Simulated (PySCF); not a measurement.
PySCF input:

```python
from pyscf import gto, scf, dft

mol = gto.M(
    atom='''
    Tl   -0.00000000   -0.00000000   -0.43926089
    Cl    0.00000000    0.00000000    2.09294892
    ''',
    basis='def2-tzvpd',
    ecp='def2-tzvp',
    charge=0,
    spin=0,
    verbose=4,
)

mf = dft.RKS(mol, xc='m06l').density_fit(auxbasis='def2-universal-jkfit')
mf.grids.level = 4
mf.conv_tol = 1e-9
mf.max_cycle = 100
mf.max_memory = 1500
mf.kernel()
if not mf.converged:
    mf = mf.newton()
    mf.kernel(mf.make_rdm1())
mf.analyze()
```

Q: Which total energy does the run end on?

A: -632.91744 Eh (M06-L/def2-TZVPD).
